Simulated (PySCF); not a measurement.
C₂H₅FO₂Si, SMILES FC1([SiH3])OCO1. The structure is a stationary point at PBE0-D3(BJ)/def2-SVP. This is a generated structure with no PubChem entry under its InChIKey; it may be hypothetical.

Calculation: PBE0-D3(BJ)/def2-SVP (PySCF).

Harmonic wavenumbers (cm⁻¹): 131, 146, 215, 236, 413, 456, 592, 633, 654, 896, 934, 937, 981, 1029, 1083, 1111, 1112, 1155, 1180, 1239, 1402, 1548, 2252, 2265, 2269, 3042, 3110. Rotational constants (GHz): 4.733, 2.426, 2.082; symmetry number 1.

### Question
Work out the zero-point energy and the ideal-gas rigid-rotor harmonic-oscillator thermochemistry at 298.15 K and 1 atm.

### Answer
ZPE = ½ Σ hcν = ½ × 31022 cm⁻¹ = 185.55 kJ/mol. H − E(el) = 205.26 kJ/mol. Entropy in J/(mol K): translation 167.16, rotation 112.97, vibration 55.80, total 335.92. G − E(el) = 105.10 kJ/mol. Cp = 104.23 J/(mol K). Modes under 150 cm⁻¹ make the vibrational entropy uncertain.
